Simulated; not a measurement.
Polarisabilities and homonuclear dispersion coefficients (atomic units). Level of theory: scalar-relativistic Kohn-Sham, LDA (Slater exchange, Perdew-Wang correlation), spin-polarised, spherical densities, finite nucleus; open shells are filled with parallel spins first (spin-orbit coupling, left out, can overturn this in heavy ions); Fermi nuclear charge, rms radius of each element as measured or else 0.836 A^(1/3) + 0.57 fm (a radial shooting solver on a logarithmic mesh with Libxc functionals). Response by self-consistent Sternheimer equations with the Hartree and adiabatic LDA kernel, the relativistic mass of each level held fixed and spin-orbit coupling left out. For heavy and open-shell atoms this level of theory can miss by tens of per cent. "Uncoupled" leaves out the induced potential. Quadrupole and octupole values are given only where no p, d or f shell is open.

| species | configuration | alpha1 (bohr^3) | alpha1, uncoupled | C6 | recommended alpha1 |
|---|---|---|---|---|---|
| Lr | [Rn] 5f14 7s2 7p1 | 169.4 | 160.1 | 2520 | 320 +/- 20 |
| U | [Rn] 5f3 6d1 7s2 | 145.8 | 294.5 | - | 129 +/- 17 |
| Fe+ | [Ar] 3d6 4s1 | 23.45 | 33.61 | 115.8 | - |
| Pt | [Xe] 4f14 5d9 6s1 | 37.72 | 71.53 | 363.8 | 48 +/- 4 |
| W3+ | [Xe] 4f14 5d3 | 7.625 | 11.01 | 39.86 | - |
| Cm | [Rn] 5f7 6d1 7s2 | 127.2 | 245.2 | 1908 | 144 +/- 25 |

Recommended values: Schwerdtfeger and Nagle, table of static dipole polarisabilities (2023 update), measured or computed.

Time and hardware: 6 timed runs behind this took 1.4 to 5 s of wall time each (median 4.1 s), on one thread (processor not recorded).
